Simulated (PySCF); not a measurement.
An equivalent PySCF input for Rn (radon, neutral), [Rn], closed-shell 1S, with the spin-free X2C one-electron Hamiltonian (Gaussian nucleus):

```python
from pyscf import gto, scf, dft, mp, cc
import basis_set_exchange as bse
mol = gto.M(atom="Rn 0 0 0", charge=0, spin=0, symmetry="D2h",
            basis=gto.basis.parse(bse.get_basis("aug-cc-pVQZ-DK3", elements=["Rn"], fmt="nwchem")),
            nucmod="G")
mf = dft.UKS(mol, xc="PBEsol").sfx2c1e()
mf.irrep_nelec = {'Ag': (12, 12), 'B1g': (3, 3), 'B2g': (3, 3), 'B3g': (3, 3), 'Au': (1, 1), 'B1u': (7, 7), 'B2u': (7, 7), 'B3u': (7, 7)}
mf.kernel()
```

It reaches the same state as the run whose output follows, with an energy that differs only through the grid. The run itself started from symmetry-adapted Hartree-Fock orbitals and held the occupation by maximum overlap, on a logarithmic radial grid, so the iterations belong to that start.

```
SCF conv_tol = 1e-09
number electrons alpha = 43  beta = 43
XC functionals = PBEsol
    J. P. Perdew, A. Ruzsinszky, G. I. Csonka, O. A. Vydrov, G. E. Scuseria, L. A. Constantin, X. Zhou, and K. Burke.,  Phys. Rev. Lett. 100, 136406 (2008)
    J. P. Perdew, A. Ruzsinszky, G. I. Csonka, O. A. Vydrov, G. E. Scuseria, L. A. Constantin, X. Zhou, and K. Burke.,  Phys. Rev. Lett. 100, 136406 (2008)
cycle= 1 E= -23552.8536235296  delta_E= -0.0114  |g|= 0.0311  |ddm|= 1.94
cycle= 2 E= -23552.8537621954  delta_E= -0.000139  |g|= 0.0146  |ddm|= 0.173
cycle= 3 E= -23552.8538489244  delta_E= -8.67e-05  |g|= 0.0095  |ddm|= 0.128
cycle= 4 E= -23552.8538710015  delta_E= -2.21e-05  |g|= 0.000345  |ddm|= 0.0462
cycle= 5 E= -23552.8538710915  delta_E= -9.01e-08  |g|= 5.4e-06  |ddm|= 0.00189
cycle= 6 E= -23552.8538710915  delta_E= 2.55e-11  |g|= 1.47e-08  |ddm|= 6.96e-05
converged SCF energy = -23552.8538710915  <S^2> = -2.8421709e-14  2S+1 = 1
```

Spin-orbit coupling, which splits the p, d and f shells strongly at this Z, is absent.
